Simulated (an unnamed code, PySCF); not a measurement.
PySCF was given this input:
```python
from pyscf import gto, scf, cc

mol = gto.M(
    atom='''
Si   -0.680830    2.288759   -0.024943
Si   -0.003416   -0.000276    0.006874
Si    2.289218   -0.559697    0.367012
Si   -1.607299   -1.730174   -0.345911
H    -0.053327    2.901158   -1.196595
H    -0.211639    2.904555    1.216911
H    -2.140147    2.360888   -0.120085
H     3.100395    0.266492   -0.527761
H     2.488317   -1.981716    0.080275
H     2.574583   -0.265894    1.771849
H    -1.136565   -2.952002    0.308225
H    -1.700609   -1.908649   -1.795055
H    -2.888426   -1.305401    0.219791
''',
    basis='sto-3g',
    charge=1,
    spin=0,
    verbose=4,
)

mf = scf.RHF(mol)
mf.kernel()

mycc = cc.CCSD(mf, frozen=20)
mycc.kernel()
et = mycc.ccsd_t()
print('E(CCSD(T)) = %.10f' % (mycc.e_tot + et))
```

**Question.** Give the equivalent unnamed-code input.

**Answer.** Several could match; the one computed here: 
Unnamed-code input:
```yaml
crystal:
  periodic: [false, false, false]
  atoms:
    - {symbol: Si, position_ang: [-0.68083034, 2.28875918, -0.02494311]}
    - {symbol: Si, position_ang: [-0.00341551, -0.00027584, 0.00687357]}
    - {symbol: Si, position_ang: [2.28921771, -0.55969711, 0.36701229]}
    - {symbol: Si, position_ang: [-1.60729921, -1.73017417, -0.34591088]}
    - {symbol: H, position_ang: [-0.05332715, 2.90115793, -1.19659514]}
    - {symbol: H, position_ang: [-0.21163880, 2.90455541, 1.21691080]}
    - {symbol: H, position_ang: [-2.14014748, 2.36088778, -0.12008547]}
    - {symbol: H, position_ang: [3.10039517, 0.26649167, -0.52776093]}
    - {symbol: H, position_ang: [2.48831740, -1.98171584, 0.08027516]}
    - {symbol: H, position_ang: [2.57458270, -0.26589372, 1.77184944]}
    - {symbol: H, position_ang: [-1.13656451, -2.95200198, 0.30822460]}
    - {symbol: H, position_ang: [-1.70060861, -1.90864935, -1.79505491]}
    - {symbol: H, position_ang: [-2.88842596, -1.30540053, 0.21979051]}
basis:
  gaussian:
    orbitals: STO-3G
total_charge: 1
magnetization: {spin_polarized: false}
correlation: {method: ccsd_t, electrons: outside_noble_gas}
accuracy: high
```

Both were run: PySCF gave -1147.725239 Eh and the unnamed code -1147.725239 Eh, 0.000 mEh apart.
